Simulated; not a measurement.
All-electron atom: Es II in [Hg] 5f11 6p4 7s1 6d2 (not the ground configuration). Method: scalar-relativistic Kohn-Sham, HCTH/407, spin-polarised, spherical densities, point nucleus; open shells are filled with parallel spins first (spin-orbit coupling, left out, can overturn this in heavy ions); computed with a radial shooting solver on a logarithmic mesh with Libxc functionals.

Normalised radial functions P(r) = r R(r), r in bohr:

r	6p down	5f up	5f down
0.002095	0.0094	0.0000	0.0000
0.002862	0.0152	0.0000	0.0000
0.00391	0.0243	0.0000	0.0000
0.005384	0.0387	0.0000	0.0000
0.007356	0.0595	0.0001	0.0001
0.01005	0.0881	0.0002	0.0002
0.01373	0.1236	0.0007	0.0007
0.01891	0.1598	0.0020	0.0021
0.02583	0.1778	0.0058	0.0059
0.03529	0.1509	0.0159	0.0161
0.04821	0.0525	0.0405	0.0411
0.06639	-0.1107	0.0964	0.0977
0.09069	-0.2355	0.1989	0.2016
0.1239	-0.1739	0.3509	0.3555
0.1693	0.1068	0.4998	0.5063
0.2331	0.3358	0.5145	0.5207
0.3185	0.1309	0.2546	0.2565
0.4351	-0.3525	-0.2607	-0.2663
0.5991	-0.4385	-0.7970	-0.8080
0.8185	0.1398	-1.0244	-1.0323
1.118	0.7819	-0.9056	-0.9019
1.528	0.9146	-0.6148	-0.6021
2.104	0.5963	-0.3246	-0.3137
2.874	0.2640	-0.1367	-0.1461
3.926	0.0906	-0.0424	-0.0678
5.364	0.0078	-0.0084	-0.0086
7.387	0.0002	-0.0009	-0.0005
10.09	0.0000	0.0000	0.0000

6p down: eigenvalue -33.189 eV, 4 radial nodes at r = 0.0539, 0.153, 0.347, 0.771 bohr, <r> = 1.61 bohr, 90 % of the charge inside 2.35 bohr. 5f up: eigenvalue -18.425 eV, 1 radial node at r = 0.376 bohr, <r> = 1.11 bohr, 90 % of the charge inside 1.77 bohr. 5f down: eigenvalue -15.115 eV, 1 radial node at r = 0.376 bohr, <r> = 1.11 bohr, 90 % of the charge inside 1.77 bohr.

Empty levels of this run are not shown, since the potential may be unsettled where no density lies.

Run time: the run behind this took 0.71 s of wall time on one thread (processor not recorded).
